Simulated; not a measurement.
Values are calculated unless marked as measured or tabulated.
Species: Lr+. Configuration: [Rn] 5f14 7s2.

Code: a radial shooting solver on a logarithmic mesh with Libxc functionals. Model: scalar-relativistic Kohn-Sham, Slater X-alpha with alpha = 0.697, spin-polarised, spherical densities, point nucleus.

Energy parts (eV):
| part | energy |
|---|---|
| total | -1021659.41 |
| kinetic | 1279946.01 |
| electron-nucleus | -2658628.08 |
| Hartree | 372780.59 |
| exchange | -15757.93 |

Orbitals (lengths in bohr, moments of r in powers of bohr; <r^-3> diverges for s and p1/2; r(max) is where P^2 peaks; r(90%) holds 90 % of the orbital's charge):
\begin{tabular}{lrrrrrr}
orbital & occ. & eigenvalue (eV) & <r^-3> & <1/r> & r(max) & r(90%) \\ \hline
1s & 2 & -154302.5 & - & 154.7 & 0.006456 & 0.0214 \\
2s & 2 & -30205.25 & - & 36.45 & 0.04003 & 0.0751 \\
2p & 6 & -23845.77 & 78270 & 27.99 & 0.03566 & 0.0761 \\
3s & 2 & -7895.830 & - & 13.22 & 0.1145 & 0.182 \\
3p & 6 & -6177.009 & 19880 & 10.90 & 0.1206 & 0.196 \\
3d & 10 & -4959.880 & 1957 & 9.955 & 0.09917 & 0.186 \\
4s & 2 & -2143.428 & - & 5.790 & 0.2538 & 0.379 \\
4p & 6 & -1585.767 & 5545 & 4.888 & 0.2777 & 0.420 \\
4d & 10 & -1122.048 & 508.3 & 4.403 & 0.2801 & 0.444 \\
4f & 14 & -661.9067 & 118.2 & 4.062 & 0.2381 & 0.443 \\
5s & 2 & -507.7615 & - & 2.702 & 0.5127 & 0.751 \\
5p & 6 & -326.8525 & 1478 & 2.265 & 0.5783 & 0.866 \\
5d & 10 & -165.4462 & 114.6 & 1.907 & 0.6424 & 1.02 \\
5f & 14 & -19.0962 & 14.84 & 1.349 & 0.7621 & 1.57 \\
6s & 2 & -78.5634 & - & 1.143 & 1.067 & 1.66 \\
6p & 6 & -37.1189 & 219.9 & 0.8616 & 1.314 & 2.18 \\
7s & 2 & -10.9471 & - & 0.3935 & 2.757 & 4.61 \\
\end{tabular}

The highest occupied level is 7s at -10.947 eV. Summed over all electrons, <r^2> = 69.88 bohr^2, which gives a Langevin (diamagnetic) susceptibility term of -55.3 x 10^-6 cm^3/mol. The density falls to 0.001 e/bohr^3 at r = 4.56 bohr. For comparison, the ionisation energy in NIST's Atomic Spectra Database is 14.54 eV (theoretical). In exact Kohn-Sham theory the highest level is minus the ionisation energy, but local and semilocal functionals leave it too shallow, through self-interaction and a potential that decays too fast; potentials with the right tail come closer.

Beside tabulated values, note that scalar-relativistic runs lack spin-orbit coupling.

Time and hardware: the calculation behind this took 0.4 s on one thread (processor not recorded).
